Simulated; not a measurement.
Cu(THT)(SH) (C₄H₉CuS₂). The state is a triplet with charge 0. Geometry B3LYP-D4/def2-SVP, that of the neutral singlet; atoms count from 1.

```xyz
16

Cu   -1.423   -0.318    1.801
S     0.569   -0.994    1.019
C     1.302    0.678    0.614
C     1.192    0.846   -0.908
C    -0.025    0.050   -1.390
C     0.084   -1.326   -0.741
H     2.338    0.694    0.977
H     0.723    1.430    1.164
H     1.119    1.913   -1.171
H     2.102    0.452   -1.390
H    -0.959    0.536   -1.062
H    -0.056   -0.032   -2.488
H    -0.855   -1.895   -0.734
H     0.875   -1.940   -1.200
S    -3.352    0.473    2.343
H    -3.634   -0.568    3.167
```

At PBE0-D4/def2-TZVP a singlet of charge 0 lies 4.17 eV below the triplet at the same geometry.

Q: Estimate the Mulliken populations from the PBE0/def2-TZVP orbitals of the program.

A: 
| atom | charge (e) | spin (α − β) | d electrons |
| --- | --- | --- | --- |
| Cu1 | -0.49 | 1.13 | 9.65 |
| S2 | 0.05 | 0.04 | – |
| C3 | -0.12 | -0.05 | – |
| C4 | -0.22 | 0.01 | – |
| C5 | -0.16 | -0.05 | – |
| C6 | -0.14 | -0.04 | – |
| H7 | 0.14 | 0.00 | – |
| H8 | 0.10 | 0.06 | – |
| H9 | 0.12 | 0.02 | – |
| H10 | 0.11 | 0.00 | – |
| H11 | 0.11 | 0.03 | – |
| H12 | 0.12 | 0.00 | – |
| H13 | 0.12 | 0.06 | – |
| H14 | 0.13 | 0.01 | – |
| S15 | -0.04 | 0.78 | – |
| H16 | 0.18 | 0.00 | – |
Mulliken values depend strongly on the basis.

Q: Where does the spin sit?

A: Summed by element: Cu 1.13, S 0.82, C -0.13, H 0.18, of 2 unpaired in all. Largest on single atoms: Cu1 1.13, S15 0.78, H8 0.06.

Q: And the Mayer bond orders between heavy atoms (over 0.3)?

A: Cu1–S2 0.51 (2.24 Å); Cu1–S15 0.86 (2.15 Å); S2–C3 0.95 (1.87 Å); S2–C6 0.95 (1.86 Å); C3–C4 1.02 (1.54 Å); C4–C5 0.99 (1.53 Å); C5–C6 1.01 (1.53 Å).
